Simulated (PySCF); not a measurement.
The numbers below are computed, except where a source is named.
## CH9Ga2N2

The system: CH9Ga2N2, a small molecule (built as: end group CH2); neutral, doublet. The structure, one conformer, was relaxed in the gas phase by PBE0-D3(BJ)/def2-SVP. No frequency run checks that it is a minimum.

SMILES: [CH2][GaH-]1[NH2+][GaH2-][NH2+]1

```
atom   x (Å)   y (Å)   z (Å)
  N1   0.444   1.276   0.605
 Ga2  -1.495   1.137   0.075
  N3  -0.940  -0.434  -1.060
 Ga4   0.993  -0.352  -0.467
  C5   1.344  -1.829   0.756
  H6   0.621   1.183   1.604
  H7   0.897   2.139   0.307
  H8  -1.882   2.349  -0.849
  H9  -2.338   0.624   1.298
 H10  -1.080  -0.301  -2.061
 H11  -1.396  -1.313  -0.816
 H12   1.919   0.073  -1.663
 H13   2.227  -2.477   0.695
 H14   0.680  -2.090   1.591
```

EPR values by unrestricted B3LYP, IGLO-III on C N, def2-TZVP-core on Ga, pcH-1 on H (-core: s and p functions uncontracted, three tight s functions added).

Task: Predict g and the largest hyperfine couplings. Where does the spin sit?

Result: g = 1.9995, 2.0023, 2.0042. The spin sits on C5 (109 %, bonded to 1 Ga + 2 H) by Mulliken populations.
| atom | isotope | isotropic (MHz) | dipolar, principal values (MHz) |
| --- | --- | --- | --- |
| C5 | 13C | 79.9 | -73.8, -72.9, 146.6 |
| Ga4 | 69Ga | -139.9 | -12.2, -4.0, 16.1 |
| H13 | 1H | -56.4 | -36.2, -0.1, 36.4 |
| H14 | 1H | -55.5 | -36.2, -0.2, 36.3 |
| H12 | 1H | -7.0 | -2.5, -2.0, 4.5 |
| N1 | 14N | 5.8 | -0.7, -0.7, 1.5 |

Task: How do the isotropic couplings move with BHandHLYP?

Result: C5 79.9 to 100.5 MHz, Ga4 -139.9 to -161.6 MHz, H13 -56.4 to -64.8 MHz, H14 -55.5 to -63.5 MHz.

Hyperfine couplings lack scalar relativity, which matters from Cu on.

Of two timed runs behind this (inputs of 14 atoms), the shorter needed 6.1 min of wall time and the longer 6.7 min, on one thread of Arm Neoverse V2. The hosts were shared with other jobs.
